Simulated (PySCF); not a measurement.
An unknown is described by computed data only.

Formula: CH7GeN.

- UV, first state: lowest singlet excitation: 5.86 eV (211 nm, f = 0.006) [TDDFT wB97X-D/def2-SVPD]
- Triplet: lowest triplet excitation (Tamm–Dancoff): 5.62 eV [TDA wB97X-D/def2-SVPD]
- Dipole: 0.83 D [wB97X-D/def2-SVPD]
- Rotational structure: rotational constants A, B, C: 27.461, 3.743, 3.525 GHz [PBE0-D3(BJ)/def2-SVP]
- 13C NMR: chemical shifts (computed TMS as zero) by class: 37.9 (1 C) ppm [GIAO KT2/pcSseg-2]
- Couplings: largest of the computed one-bond spin–spin couplings (means over like bonds): 13C–1H +138.6 (×3), 15N–1H -76.6, 15N–13C -7.0 Hz [B3LYP/pcJ-1 (pcSseg-1 on Ge), spin–dipole term left out for some pairs]
- XPS: C1s 291.5, N1s 404.3 eV [ΔSCF SCAN, pcX-2 on the ionised atom, pcseg-1 elsewhere, spin-free X2C]
- NMR, other nuclei: isotropic shieldings of nuclei other than C and H, by class: 246 (1 N), 1466 (1 Ge) ppm [GIAO KT2/pcSseg-2]

Gas-phase values; electronic properties from PySCF, density fitting. Levels stand in brackets. Geometry: PBE0-D3(BJ)/def2-SVP; no solvent, vibrations or thermal averaging. The calculation (core ionisation apart) is non-relativistic and has no spin–orbit coupling, an omission that weighs most on germanium. Each NMR value is the plain mean over a class of atoms that symmetry, rotation or inversion makes alike.

**Question.** Give a SMILES that accounts for the data.

**Answer.** Numbering: `[CH3:1][NH:2][GeH3:3]`. The one carbon: N-methyl carbon [C1] (37.9 ppm). The other shieldings belong to: 246 ppm, nitrogen bonded to C, Ge and H [N2]; 1466 ppm, germanium bonded to N and 3 H [Ge3]. The couplings run between: +138.6 Hz, N-methyl carbon [C1] and its hydrogen (with 2 like pairs); -76.6 Hz, nitrogen bonded to C, Ge and H [N2] and its hydrogen; -7.0 Hz, nitrogen bonded to C, Ge and H [N2] and N-methyl carbon [C1]. The core levels belong to: C1s 291.5 eV, N-methyl carbon [C1]; N1s 404.3 eV, nitrogen bonded to C, Ge and H [N2]. No core level of Ge was computed. By its constants the optimised geometry is an asymmetric top. Structure: `C[NH][GeH3]`. Computed isomers that give other values at the same levels: `N[CH2][GeH3]` (core binding energies: C1s 291.1, N1s 405.1 eV); `[CH3][GeH2][NH2]` (rotational constant A: 12.993 GHz; this holds for the one conformer computed). The assignments are read from this structure; whether some other isomer fits the data as well wasn't checked.

Cost: 7 timed runs behind this (inputs of 10 atoms) took 12 to 32 s of wall time each (median 19 s), on one thread of Arm Neoverse V1 (where recorded). Of these: PBE0-D3(BJ)/def2-SVP geometry optimisation (2 runs), 13 to 32 s each; TDDFT wB97X-D/def2-SVPD, 23 s; KT2/pcSseg-2 NMR shielding, 31 s. This isn't a like-for-like benchmark. Some hosts were shared, so the times are rough.
